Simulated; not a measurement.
Question: Species: Md2+. Configuration: [Rn] 5f13. Calculated with a radial shooting solver on a logarithmic mesh with Libxc functionals: scalar-relativistic Kohn-Sham, PBE, spin-unpolarised, spherical densities, finite nucleus; Fermi nuclear charge, rms radius 5.89 fm (estimated from 0.836 A^(1/3) + 0.57 fm); hard spherical wall at 15 bohr. Some entries of the table are withheld. Estimate them.

orbital  occ.  eigenvalue (hartree)  <1/r> (bohr^-1)
1s          2             -5373.654            146.7
2s          2             -1043.104            34.66
2p          6             -834.6468              (1)
3s          2             -271.3165            12.64
3p          6             -214.6491            10.60
3d         10             -172.3915            9.713
4s          2             -73.04874            5.542
4p          6             -54.61135            4.740
4d         10                   (2)            4.273
4f         14             -22.32417            3.933
5s          2             -17.21576            2.571
5p          6                   (3)            2.176
5d         10              -5.74964            1.829
6s          2              -2.81910            1.081
6p          6              -1.47772           0.8200
5f         13              -0.74738            1.250
7s          0                   (4)           0.3925
6d          0              -0.47643           0.4766
7p          0              -0.36994           0.2959

Answer: 
(1) 2p <1/r> (bohr^-1): 27.27
(2) 4d eigenvalue (hartree): -38.50651
(3) 5p eigenvalue (hartree): -11.28673
(4) 7s eigenvalue (hartree): -0.58493

The calculation behind this needed 0.18 s on one thread (processor not recorded).
